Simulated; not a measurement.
**Si12Ge2H20 nanodot, form with Ge on one chosen set of sites (charge 0, multiplicity 1)**

Method: the program with PBE0-D3(BJ)/def2-SVP // PBE-D3(BJ)/def2-SVP.

```yaml
HOMO: -7.28 eV
dipole_moment: 0.13 D
LUMO: -1.19 eV
HOMO–LUMO gap: 6.09 eV
vertical ionisation energy (Delta-SCF): 8.43 eV
total_energy: -207802.94 eV
```

Bonds (Å): Ge1–Si2 2.401, Ge1–Si3 2.402, Ge1–Si7 2.400, Ge1–H15 1.560, Si2–Ge4 2.401, Si2–Si11 2.353, Si2–H16 1.511, Si3–Si5 2.355, Si3–Si12 2.354, Si3–H17 1.511, Ge4–Si6 2.402, Ge4–Si9 2.400, Ge4–H18 1.560, Si5–Si6 2.355, Si5–Si10 2.356, Si5–H19 1.512, Si6–Si14 2.354, Si6–H20 1.511, Si7–Si8 2.355, Si7–H21 1.509, Si7–H22 1.509, Si8–Si9 2.355, Si8–Si10 2.357, Si8–H23 1.512, Si9–H24 1.509, Si9–H25 1.509, Si10–H26 1.509, Si10–H27 1.509, Si11–Si13 2.357, Si11–H28 1.509, Si11–H29 1.509, Si12–Si13 2.357, Si12–H30 1.509, Si12–H31 1.509, Si13–Si14 2.357, Si13–H32 1.512, Si14–H33 1.509, Si14–H34 1.509. Bond angles (°): Si2–Ge1–Si3 108.7, Si2–Ge1–Si7 109.8, Si2–Ge1–H15 109.3, Si3–Ge1–Si7 109.4, Si3–Ge1–H15 109.0, Si7–Ge1–H15 110.5, Ge1–Si2–Ge4 108.5, Ge1–Si2–Si11 109.7, Ge1–Si2–H16 109.1, Ge4–Si2–Si11 109.7, Ge4–Si2–H16 109.1, Si11–Si2–H16 110.6, Ge1–Si3–Si5 109.3, Ge1–Si3–Si12 109.5, Ge1–Si3–H17 108.9, Si5–Si3–Si12 109.8, Si5–Si3–H17 108.9, Si12–Si3–H17 110.4, Si2–Ge4–Si6 108.7, Si2–Ge4–Si9 109.8, Si2–Ge4–H18 109.3, Si6–Ge4–Si9 109.4, Si6–Ge4–H18 109.0, Si9–Ge4–H18 110.5, Si3–Si5–Si6 109.8, Si3–Si5–Si10 109.7, Si3–Si5–H19 108.8, Si6–Si5–Si10 109.7, Si6–Si5–H19 108.8, Si10–Si5–H19 109.9, Ge4–Si6–Si5 109.3, Ge4–Si6–Si14 109.5, Ge4–Si6–H20 108.9, Si5–Si6–Si14 109.8, Si5–Si6–H20 108.9, Si14–Si6–H20 110.4, Ge1–Si7–Si8 109.3, Ge1–Si7–H21 109.6, Ge1–Si7–H22 109.8, Si8–Si7–H21 109.8, Si8–Si7–H22 110.0, H21–Si7–H22 108.3, Si7–Si8–Si9 109.7, Si7–Si8–Si10 109.8, Si7–Si8–H23 109.2, Si9–Si8–Si10 109.8, Si9–Si8–H23 109.2, Si10–Si8–H23 109.1, Ge4–Si9–Si8 109.3, Ge4–Si9–H24 109.6, Ge4–Si9–H25 109.8, Si8–Si9–H24 109.8, Si8–Si9–H25 110.0, H24–Si9–H25 108.3, Si5–Si10–Si8 110.3, Si5–Si10–H26 109.7, Si5–Si10–H27 109.7, Si8–Si10–H26 109.5, Si8–Si10–H27 109.5, H26–Si10–H27 108.2, Si2–Si11–Si13 109.7, Si2–Si11–H28 109.9, Si2–Si11–H29 109.9, Si13–Si11–H28 109.5, Si13–Si11–H29 109.5, H28–Si11–H29 108.3, Si3–Si12–Si13 109.4, Si3–Si12–H30 109.8, Si3–Si12–H31 110.0, Si13–Si12–H30 109.8, Si13–Si12–H31 109.5, H30–Si12–H31 108.3, Si11–Si13–Si12 110.1, Si11–Si13–Si14 110.1, Si11–Si13–H32 109.1, Si12–Si13–Si14 109.4, Si12–Si13–H32 109.1, Si14–Si13–H32 109.1, Si6–Si14–Si13 109.4, Si6–Si14–H33 109.8, Si6–Si14–H34 110.0, Si13–Si14–H33 109.8, Si13–Si14–H34 109.5, H33–Si14–H34 108.3.
Charge 0, spin multiplicity 1.
